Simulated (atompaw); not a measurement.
PBE PAW (atompaw) dataset for Hf, scalar-relativistic all-electron reference.

atompaw 4.2.0.5 was run on this input:

```
Hf 72
GGA-PBE scalarrelativistic loggrid 2001 logderivrange -7 5 301
6 6 5 4 0 0
6 0 1.5
6 1 0
5 2 2.5
0 0 0
c
c
c
c
v
v
c
c
c
v
v
c
c
v
c
2
2.00 1.85 1.85 1.05
n
n
y
0.15
n
custom rrkj gramschmidtortho sinc
bessel
2.00
2.00
1.50
2.00
2.00
2.00
PWSCFOUT
UPFDX 0.0125d0 UPFXMIN -7.d0 UPFZMESH 72.d0
END
```

Command:

```bash
atompaw < Hf.input > Hf.log
```

The program printed (summary file):

```
Completed calculations for Hf (AE)

 Exchange-correlation type: GGA, Perdew-Burke-Ernzerhof

 Radial integration grid is logarithmic
 r0 =   9.4764859E-05 h =   6.8230699E-03   n =      2001 rmax =   8.0000000E+01

 Scalar relativistic calculation

 AEatom converged in  32 iterations
   nz     =  72.00
   delta  =       7.684051700314E-15

 All Electron Orbital energies:
  n  l      occupancy      energy
  1  0      2.0000000E+00 -4.7985600E+03
  2  0      2.0000000E+00 -8.2059114E+02
  3  0      2.0000000E+00 -1.8693331E+02
  4  0      2.0000000E+00 -3.7617743E+01
  5  0      2.0000000E+00 -4.8702115E+00
  6  0      1.5000000E+00 -3.6018231E-01
  2  1      6.0000000E+00 -7.2046131E+02
  3  1      6.0000000E+00 -1.5702492E+02
  4  1      6.0000000E+00 -2.7807602E+01
  5  1      6.0000000E+00 -2.5636471E+00
  6  1      0.0000000E+00 -9.7271074E-02
  3  2      1.0000000E+01 -1.2164918E+02
  4  2      1.0000000E+01 -1.5135469E+01
  5  2      2.5000000E+00 -1.6889564E-01
  4  3      1.4000000E+01 -1.1825958E+00

 Total energy
   Total                    :   -30156.34193217468419

 ---
 Completed calculations for Hf (SC)

 Exchange-correlation type: GGA, Perdew-Burke-Ernzerhof

 Radial integration grid is logarithmic
 r0 =   9.4764859E-05 h =   6.8230699E-03   n =      2001 rmax =   8.0000000E+01

 Scalar relativistic calculation

 SCatom converged in   4 iterations
   nz     =  72.00
   delta  =       2.900374092605E-15

 Valence Electron Orbital energies:
  n  l      occupancy      energy
   5  0      2.0000000E+00 -4.8702115E+00
   6  0      1.5000000E+00 -3.6018231E-01
   5  1      6.0000000E+00 -2.5636471E+00
   6  1      0.0000000E+00 -9.7271074E-02
   5  2      2.5000000E+00 -1.6889564E-01

 Total energy
   Total                    :   -30156.34193220769521
   Valence                  :     -695.59542111934616

 PAW parameters:
       lmax =            2
         rc =    2.0087706544523072
        irc =         1461
   rc_shape =    1.8508445655013683
    rc_vloc =    1.8508445655013683
    rc_core =    1.0505231253643237
   Vloc: truncated form - Vps(r)=A.sin(qr)/r for r<rc
   Projector type: RRKJ pseudization + Gram-Schmidt ortho.
   Sinc^2 compensation charge shape zeroed at   1.8508E+00

 Number of basis functions     6
 No.   n  nodes  l      Energy         Cp coeff         Occ
  1    5    4    0   -0.4870211E+01  0.1000000E+01  0.2000000E+01
  2    6    5    0   -0.3601823E+00 -0.2841763E+01  0.1500000E+01
  3    5    3    1   -0.2563647E+01  0.1000000E+01  0.6000000E+01
  4    6    4    1   -0.9727107E-01  0.2931565E+00  0.0000000E+00
  5    5    2    2   -0.1688956E+00  0.1000000E+01  0.2500000E+01
  6  999    3    2    0.1500000E+00 -0.9766979E-03  0.0000000E+00

 Eigenvalues of overlap operator (in the basis of projectors):
    1        1.35900174E-01
    2        1.91364438E-01
    3        2.35043637E-01
    4        6.68975586E+00
    5        2.00249838E+01
    6        2.82091423E+01

 Orbital leakage outside PAW augmentation regions
   orb  is_core?  %out_of_sphere
   1 0    T           0.00
   2 0    T           0.00
   3 0    T           0.00
   4 0    T           0.00
   5 0    F           2.58
   6 0    F          91.80
   2 1    T           0.00
   3 1    T           0.00
   4 1    T           0.00
   5 1    F           9.26
   6 1    F          97.67
   3 2    T           0.00
   4 2    T           0.00
   5 2    F          60.58
   4 3    T           0.88

 Summary of PAW energies
   Total valence energy     :   -695.59542293088089
   Smooth energy            :     23.57098318232574
   One center               :   -719.16640611320668
   Smooth kinetic           :     40.25278079610283
   Vloc energy              :     18.75563418883084
   Smooth exch-corr         :    -45.35069032842933
   One-center xc            :   -569.85908432138831
```

The run took about 15 s on one core of a shared server CPU.
